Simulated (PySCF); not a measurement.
(Me2Al-mu-NMe2)2, C₈H₂₄Al₂N₂.
Geometry (PBE0-D3(BJ)/def2-SVP, Å), atoms numbered from 1 in this order:
```
atom  x, y, z in Å
Al1    0.708   -1.199    0.188
C2     2.367   -0.958    1.220
C3     0.224   -3.000   -0.444
N4    -0.804   -0.287    1.101
C5    -2.089   -0.960    0.899
C6    -0.599   -0.037    2.528
Al7   -0.555    1.295   -0.076
C8     0.536    2.658    0.836
C9    -2.226    1.841   -0.965
N10    0.592    0.170   -1.248
C11   -0.104   -0.310   -2.444
C12    1.869    0.772   -1.630
H13    2.354   -1.569    2.139
H14    2.563    0.082    1.530
H15    3.246   -1.290    0.640
H16    1.014   -3.409   -1.099
H17    0.137   -3.700    0.406
H18   -0.722   -3.060   -1.006
H19   -2.122   -1.930    1.425
H20   -2.267   -1.156   -0.168
H21   -2.928   -0.344    1.267
H22   -1.399    0.601    2.943
H23   -0.592   -0.980    3.104
H24    0.361    0.469    2.697
H25    1.458    2.266    1.299
H26    0.841    3.453    0.134
H27   -0.039    3.154    1.637
H28   -2.784    1.028   -1.457
H29   -2.024    2.604   -1.737
H30   -2.915    2.311   -0.242
H31   -0.305    0.516   -3.150
H32    0.489   -1.075   -2.975
H33   -1.071   -0.763   -2.182
H34    1.721    1.624   -2.318
H35    2.521    0.042   -2.142
H36    2.403    1.141   -0.745
```

Computed at PBE0/pcSseg-1 (pcSseg-2 on Al) (PySCF, non-relativistic), with Q(27Al) = 0.1466 b, Q(14N) = 0.02044 b: Al1, 27Al (I = 5/2): χzz = -20.21 MHz, η = 0.814; N4, 14N (I = 1): χzz = -3.792 MHz, η = 0.799.

Q: Where would the pure quadrupole (NQR) lines of 27Al at Al1 fall for the rigid, isolated species?

A: From the eigenvalues of H = χ/[4I(2I − 1)] × [3Iz² − I(I + 1) + η(Ix² − Iy²)], steps between neighbouring levels, labelled as for η = 0: ±1/2↔±3/2 4.711 MHz, ±3/2↔±5/2 5.510 MHz (aluminium bonded to 2 C and 2 N).

Q: Where would the pure quadrupole (NQR) lines of 14N at N4 fall for the rigid, isolated species?

A: From ν± = (3/4)|χ|(1 ± η/3) and ν0 = |χ|η/2: ν+ 3.601 MHz, ν− 2.086 MHz, ν0 1.515 MHz (nitrogen bonded to 2 Al and 2 C).

In a crystal, neighbours and librations shift these lines. These gradients aren't converged with respect to the basis.

One conformer stands for the species.

The PBE0/pcSseg-1 Al:pcSseg-2 NMR shielding run behind this (36 atoms in its input) took 2.1 min of wall time on 2 threads of AMD EPYC 7R43, with a peak memory of 2.9 GiB. The host was shared with other jobs, which can slow a run.
